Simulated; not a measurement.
Fr33+, configuration [Kr] 4d10 4f8. All-electron calculation, Dirac Kohn-Sham, LB94 model potential, spin-unpolarised, spherical densities, finite nucleus; open shells fill j = l - 1/2 first; Fermi nuclear charge, rms radius 5.6951 fm. Program: a radial shooting solver on a logarithmic mesh with Libxc functionals.

Unscreened Slater integrals over Kohn-Sham orbitals (hartree). Large and small components are both included.

| integral | value |
|---|---|
| F0(4f7/2,4f7/2) | 2.5557 |
| F2(4f7/2,4f7/2) | 1.3443 |
| F4(4f7/2,4f7/2) | 0.87463 |
| F6(4f7/2,4f7/2) | 0.63901 |
| F0(4f7/2,4f5/2) | 2.5701 |
| F2(4f7/2,4f5/2) | 1.3498 |
| F4(4f7/2,4f5/2) | 0.87773 |
| G2(4f7/2,4f5/2) | 1.3382 |
| G4(4f7/2,4f5/2) | 0.87050 |
| G6(4f7/2,4f5/2) | 0.63595 |
| F0(4f7/2,4d5/2) | 2.4610 |
| F2(4f7/2,4d5/2) | 1.2275 |
| F4(4f7/2,4d5/2) | 0.79675 |
| G1(4f7/2,4d5/2) | 1.2992 |
| G3(4f7/2,4d5/2) | 0.88117 |
| G5(4f7/2,4d5/2) | 0.64274 |
| F0(4f7/2,4d3/2) | 2.4939 |
| F2(4f7/2,4d3/2) | 1.2489 |
| G3(4f7/2,4d3/2) | 0.90299 |
| G5(4f7/2,4d3/2) | 0.65690 |
| F0(4f5/2,4f5/2) | 2.5849 |
| F2(4f5/2,4f5/2) | 1.3558 |
| F4(4f5/2,4f5/2) | 0.88119 |
| F0(4f5/2,4d5/2) | 2.4735 |
| F2(4f5/2,4d5/2) | 1.2279 |
| F4(4f5/2,4d5/2) | 0.79519 |
| G1(4f5/2,4d5/2) | 1.2879 |
| G3(4f5/2,4d5/2) | 0.87392 |
| G5(4f5/2,4d5/2) | 0.63753 |
| F0(4f5/2,4d3/2) | 2.5070 |
| F2(4f5/2,4d3/2) | 1.2500 |
| G1(4f5/2,4d3/2) | 1.3411 |
| G3(4f5/2,4d3/2) | 0.90444 |
| F0(4d5/2,4d5/2) | 2.4129 |
| F2(4d5/2,4d5/2) | 1.2315 |
| F4(4d5/2,4d5/2) | 0.83449 |
| F0(4d5/2,4d3/2) | 2.4424 |
| F2(4d5/2,4d3/2) | 1.2430 |
| G2(4d5/2,4d3/2) | 1.2351 |
| G4(4d5/2,4d3/2) | 0.83710 |
| F0(4d3/2,4d3/2) | 2.4734 |
| F2(4d3/2,4d3/2) | 1.2571 |

Timing: the calculation behind this took 0.21 s (wall time) on one thread (processor not recorded).
